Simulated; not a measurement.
Problem. The mean radii <r> (bohr) of the occupied orbitals of an atom or ion are listed with their occupations. Calculated with a radial shooting solver on a logarithmic mesh with Libxc functionals: scalar-relativistic Kohn-Sham, LDA (Slater exchange, Perdew-Wang correlation), spin-polarised, spherical densities, finite nucleus; Fermi nuclear charge, rms radius of each element as measured or else 0.836 A^(1/3) + 0.57 fm.

| orbital | occ. | <r> |
|---|---|---|
| 1s down | 1 | 0.01125 |
| 1s up | 1 | 0.01125 |
| 2s up | 1 | 0.04715 |
| 2s down | 1 | 0.04715 |
| 2p up | 3 | 0.04577 |
| 2p down | 3 | 0.04577 |
| 3s up | 1 | 0.1222 |
| 3s down | 1 | 0.1222 |
| 3p up | 3 | 0.1295 |
| 3p down | 3 | 0.1295 |
| 3d up | 5 | 0.1187 |
| 3d down | 5 | 0.1187 |
| 4s up | 1 | 0.2617 |
| 4s down | 1 | 0.2617 |
| 4p up | 3 | 0.2878 |
| 4p down | 3 | 0.2878 |
| 4d up | 5 | 0.2971 |
| 4d down | 5 | 0.2971 |
| 4f up | 7 | 0.2851 |
| 4f down | 7 | 0.2851 |
| 5s up | 1 | 0.5249 |
| 5s down | 1 | 0.5249 |
| 5p up | 3 | 0.5995 |
| 5p down | 3 | 0.5995 |
| 5d up | 5 | 0.6881 |
| 5d down | 5 | 0.6879 |
| 6s up | 1 | 1.142 |
| 6s down | 1 | 1.140 |
| 6p up | 3 | 1.464 |
| 6p down | 3 | 1.457 |
| 5f up | 7 | 0.9450 |
| 5f down | 7 | 0.9404 |
| 7s up | 1 | 3.233 |
| 7s down | 1 | 3.315 |
| 6d up | 2 | 2.768 |

Name the element and its charge.

Solution. Z = 104, rutherfordium, charge 0: Rf in [Rn] 5f14 6d(up 2, down 0) 7s2. The 1s radius gives Z: for a bare nucleus <r> = (2 gamma + 1)/(2Z) with gamma = sqrt(1 - (Z/c)^2), 0.01107 bohr for Z = 104, and screening makes it slightly larger (0.01125 here). The occupations add up to 104, and the charge is Z minus that.

Run time: the calculation behind this took 0.51 s (wall time) on one thread (processor not recorded).
